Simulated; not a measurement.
A run on C₂H₄ClNOSi, SMILES `CO[SiH](Cl)C#N` with other settings.

```yaml
crystal:
  periodic: [false, false, false]
  atoms:
    - {symbol: C, position_ang: [-0.375813, -1.182631, 0.988676]}
    - {symbol: O, position_ang: [0.765695, -0.626733, 0.356942]}
    - {symbol: Si, position_ang: [0.762371, 0.443249, -0.847730]}
    - {symbol: Cl, position_ang: [-0.143168, -0.265733, -2.528670]}
    - {symbol: C, position_ang: [-0.230977, 1.919689, -0.335906]}
    - {symbol: N, position_ang: [-0.846905, 2.826222, 0.017933]}
    - {symbol: H, position_ang: [-0.027666, -1.789958, 1.823321]}
    - {symbol: H, position_ang: [-0.932448, -1.815210, 0.292627]}
    - {symbol: H, position_ang: [-1.034751, -0.396774, 1.368888]}
    - {symbol: H, position_ang: [2.146663, 0.836579, -1.133279]}
basis:
  gaussian: {orbitals: def2-mTZVP}
hamiltonian: {xc: {name: PBE}}
scf: {lower_state_search: light}
output: {forces: true}
```

```sh
$ dft run in.yaml --threads 4 --pin off --events-out ev --progress --plain --max-ram 10444MiB
```

It prints (some lines left out):

```
Functional definition: PBE
1277 factors; their error is unknown
mean field evaluation 1: about -26053.1610 eV, gradient 7.5e1 eV
mean field evaluation 2: about -26010.8224 eV, gradient 1.6e2 eV
mean field evaluation 4: about -26063.8284 eV, gradient 2.1e1 eV
mean field evaluation 8: about -26064.7011 eV, gradient 1.2e-1 eV
mean field evaluation 16: about -26064.6556 eV, gradient 4.4e-4 eV
mean field -26064.65563798 eV, -957.8584274377 hartree, gradient 2.4e-5 eV, S^2 0.000000; 0 other end points of the search recorded, 0 dependent functions left out
reference -26064.65568182 eV, -957.8584290489 hartree; 31, 31 occupied and 106, 106 virtual orbitals, 1277 factors
Total energy: -26064.65568182 eV, -957.8584290489 hartree
Atom 0 at    -0.375813    -1.182631     0.988676 Å, force    -0.247650    -0.107077     0.119248 eV/Å
Atom 1 at     0.765695    -0.626733     0.356942 Å, force     0.560108    -0.353791     0.394570 eV/Å
Atom 2 at     0.762371     0.443249    -0.847730 Å, force     0.124070     0.571514    -0.184331 eV/Å
Atom 3 at    -0.143168    -0.265733    -2.528670 Å, force    -0.250421    -0.220169    -0.546472 eV/Å
Atom 4 at    -0.230977     1.919689    -0.335906 Å, force     0.921007    -1.288762    -0.533632 eV/Å
Atom 5 at    -0.846905     2.826222     0.017933 Å, force    -1.037434     1.526178     0.598212 eV/Å
Atom 6 at    -0.027666    -1.789958     1.823321 Å, force     0.065456    -0.153941     0.207200 eV/Å
Atom 7 at    -0.932448    -1.815210     0.292627 Å, force    -0.158519    -0.167565    -0.137358 eV/Å
Atom 8 at    -1.034751    -0.396774     1.368888 Å, force    -0.180334     0.159012     0.113419 eV/Å
Atom 9 at     2.146663     0.836579    -1.133279 Å, force     0.203716     0.034603    -0.030855 eV/Å
Dipole moment:     0.188286    -0.556600     0.100318 e Å
```

Run time 1.5 s (4 threads of an Arm Neoverse V1 on a shared host); peak host memory 0.52 GiB.
